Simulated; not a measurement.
Born–Oppenheimer molecular dynamics of H₆O₂Si₂Te (11 atoms, charge 0, multiplicity 1). It starts at the highest image of a converged band. Of that band: Neighbouring images differ by up to 1.6 eV, so the band resolves the path poorly. A vibrational analysis at the climbing image gives one clearly imaginary mode, 1300i cm⁻¹: a first-order saddle point.

These are results of RKS LDA/def2-SVP, not measurements.

```
ensemble                      : NVE (velocity Verlet)
time step                     : 0.5 fs
steps asked                   : 200
starting velocities drawn for : 100 K
seed                          : 9037
```

First frame:

```xyz
11
Properties=species:S:1:pos:R:3
O -0.947 1.471 0.265
Si -0.179 0.622 -1.169
O -1.211 -0.609 -1.646
Si 1.413 -0.565 0.099
Te 0.328 -0.767 2.378
H -0.624 1.169 1.184
H -0.349 2.182 -0.619
H -1.937 -0.321 -2.231
H 2.608 0.297 0.429
H 1.911 -1.905 -0.378
H -0.948 -1.632 1.708
```

Task: What does the run give?

Result: The run went to its last step.

```yaml
steps_done: 200
time_covered: 100 fs
mean_temperature_over_the_second_half: 1104 K
spread_of_the_potential_energy_over_the_second_half: 46.9 meV per atom
mean_potential_energy_of_the_second_half_above_the_start: -106.2 meV per atom
```

The conserved energy stayed within 0.26 meV per atom of its start (net change -0.069 meV per atom), so the integration is sound. The system heated up, since it started high on the potential surface and ran downhill. A run of 0.1 ps of so small a system gives no equilibrium averages. The orbitals stay closed-shell, which can raise the energy where a bond breaks towards radicals; this wasn't checked here.

Task: What happens to the structure?

Result: The step under study would form O1–H7 and break Si2–H7. These pairs go: O1–H7 1.28 → 2.78 Å, Si2–H7 1.66 → 1.73 Å. In the last frame they stand as before the step (other bonds may differ from the relaxed reactants and products). These pairs come and go: their bonding changes 6 times, last at 70 of 100 fs, so the outcome isn't settled. It ends as one piece, H6O2Si2Te. Pairs count as bonded within 1.25 times the sum of covalent radii (0.12 Å more for H–H). Another seed would give other details.

Task: How do temperature and energy run in time?

Result: 
```json
{"time (fs)": "0.0", "T (K)": "100", "potential energy less start (eV)": "0.000", "conserved less start (meV/atom)": "0.00"}
{"time (fs)": "5.0", "T (K)": "66", "potential energy less start (eV)": "0.040", "conserved less start (meV/atom)": "0.03"}
{"time (fs)": "10.0", "T (K)": "108", "potential energy less start (eV)": "-0.009", "conserved less start (meV/atom)": "0.05"}
{"time (fs)": "15.0", "T (K)": "553", "potential energy less start (eV)": "-0.527", "conserved less start (meV/atom)": "0.09"}
{"time (fs)": "20.0", "T (K)": "1636", "potential energy less start (eV)": "-1.788", "conserved less start (meV/atom)": "-0.15"}
{"time (fs)": "25.0", "T (K)": "1642", "potential energy less start (eV)": "-1.794", "conserved less start (meV/atom)": "-0.09"}
{"time (fs)": "30.0", "T (K)": "1021", "potential energy less start (eV)": "-1.072", "conserved less start (meV/atom)": "-0.02"}
{"time (fs)": "35.0", "T (K)": "584", "potential energy less start (eV)": "-0.565", "conserved less start (meV/atom)": "-0.14"}
{"time (fs)": "40.0", "T (K)": "822", "potential energy less start (eV)": "-0.842", "conserved less start (meV/atom)": "-0.17"}
{"time (fs)": "45.0", "T (K)": "1194", "potential energy less start (eV)": "-1.272", "conserved less start (meV/atom)": "-0.03"}
{"time (fs)": "50.0", "T (K)": "1240", "potential energy less start (eV)": "-1.325", "conserved less start (meV/atom)": "0.02"}
{"time (fs)": "55.0", "T (K)": "1554", "potential energy less start (eV)": "-1.694", "conserved less start (meV/atom)": "-0.21"}
{"time (fs)": "60.0", "T (K)": "629", "potential energy less start (eV)": "-0.614", "conserved less start (meV/atom)": "0.09"}
{"time (fs)": "65.0", "T (K)": "529", "potential energy less start (eV)": "-0.499", "conserved less start (meV/atom)": "0.06"}
{"time (fs)": "70.0", "T (K)": "1269", "potential energy less start (eV)": "-1.361", "conserved less start (meV/atom)": "-0.06"}
{"time (fs)": "75.0", "T (K)": "1879", "potential energy less start (eV)": "-2.072", "conserved less start (meV/atom)": "-0.17"}
{"time (fs)": "80.0", "T (K)": "1248", "potential energy less start (eV)": "-1.336", "conserved less start (meV/atom)": "-0.04"}
{"time (fs)": "85.0", "T (K)": "565", "potential energy less start (eV)": "-0.541", "conserved less start (meV/atom)": "0.02"}
{"time (fs)": "90.0", "T (K)": "649", "potential energy less start (eV)": "-0.639", "conserved less start (meV/atom)": "0.00"}
{"time (fs)": "95.0", "T (K)": "1289", "potential energy less start (eV)": "-1.384", "conserved less start (meV/atom)": "-0.07"}
{"time (fs)": "100.0", "T (K)": "1505", "potential energy less start (eV)": "-1.636", "conserved less start (meV/atom)": "-0.07"}
```

Time of the run: 5.4 min on 2 threads of Arm Neoverse V1, on a shared host, peak memory 0.17 GiB.
